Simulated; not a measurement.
`C=C[SiH]1CN1` + `OBCl` → `O[SiH]1CN1` + `C=CBCl`  (redistribution)

Computed with an electronic-structure code on PBE0-D4/def2-TZVP structures; ΔE is electronic, products minus reactants. CCSD(T)/CBS adds triple-zeta CCSD(T) − MP2 to the extrapolated MP2 energy (def2 sets, frozen cores). This one scheme is used for every species. Functionals use def2-TZVPP. One conformer a species, not always the lowest.

`C=C[SiH]1CN1`:

```xyz
12

C     0.052   -1.158   -1.668
C     0.232   -1.402   -0.372
Si   -0.264   -0.224    0.966
C     0.473    1.453    1.015
N    -0.955    1.302    0.594
H    -0.414   -0.241   -2.018
H     0.361   -1.859   -2.438
H     0.691   -2.347   -0.086
H    -0.781   -0.913    2.169
H     0.611    2.040    1.921
H     1.195    1.693    0.236
H    -1.201    1.655   -0.318
```

`OBCl`:

Cartesian coordinates in Å:
```
O -0.810 -0.644 0.238
B 0.399 -0.093 0.066
Cl 0.575 1.515 -0.641
H -1.538 -0.087 -0.056
H 1.373 -0.691 0.393
```

`O[SiH]1CN1`:

Z-matrix (Å, degrees):
```
Si
C 1 1.823
N 1 1.692 2 50.7
O 1 1.632 2 127.8 3 100.0
H 1 1.473 2 121.0 3 -109.4
H 2 1.088 1 125.1 3 -99.7
H 2 1.091 1 118.3 3 106.0
H 3 1.007 1 134.2 2 -110.9
H 4 0.960 1 116.6 2 -33.7
```

`C=CBCl`:

Z-matrix (Å, degrees):
```
C
C 1 1.337
H 1 1.086 2 120.8
H 1 1.086 2 122.7 3 180.0
B 2 1.531 1 119.9 3 0.0
H 2 1.088 1 118.9 3 180.0
Cl 5 1.750 2 121.0 1 180.0
H 5 1.194 2 121.9 1 -0.0
```

```
       species  PBE0 energy (Eh)
`C=C[SiH]1CN1`        -462.46467
        `OBCl`        -561.35554
  `O[SiH]1CN1`        -460.36971
      `C=CBCl`        -563.44495
```

(1) Work out ΔE.

Largest T1 diagnostic among the species: 0.012.

## Answers

(1) ΔE = (-460.36971) + (-563.44495) − (-462.46467) − (-561.35554) = 0.00555 Eh = +14.6 kJ/mol. CCSD(T)/CBS gives +10.9 kJ/mol.

From PBE to PBE0 (25 % exact exchange), in def2-TZVPP and without D4, ΔE moves by −4.3 kJ/mol. The D4 term adds +3.2 kJ/mol with B3LYP and +1.9 kJ/mol with PBE0; it sums over pairs of atoms, weighted by their polarisabilities, and B3LYP, whose exchange is more repulsive, gets the larger term.

B3LYP here is the variant with VWN-RPA as its local correlation; programs differ in this.

Wall-clock times of runs on species here (5 to 12 atoms): PBE0-D4/def2-TZVPP single point (4 runs), 0.95 to 2.4 s each on 2 to 4 threads; PBE0-D4/def2-TZVP relaxation (4 runs), 8.5 to 60 s each on 2 to 4 threads; CCSD(T)/def2-TZVPP single point (4 runs), 6 to 87 s each on 2 to 4 threads; PBE0-D4/def2-TZVP vibrational analysis (3 runs), 42 to 97 s each on 2 threads. They ran on Arm Neoverse V2 or Intel Xeon Platinum 8488C (where recorded). Some hosts were shared with other jobs. The program was a development build.
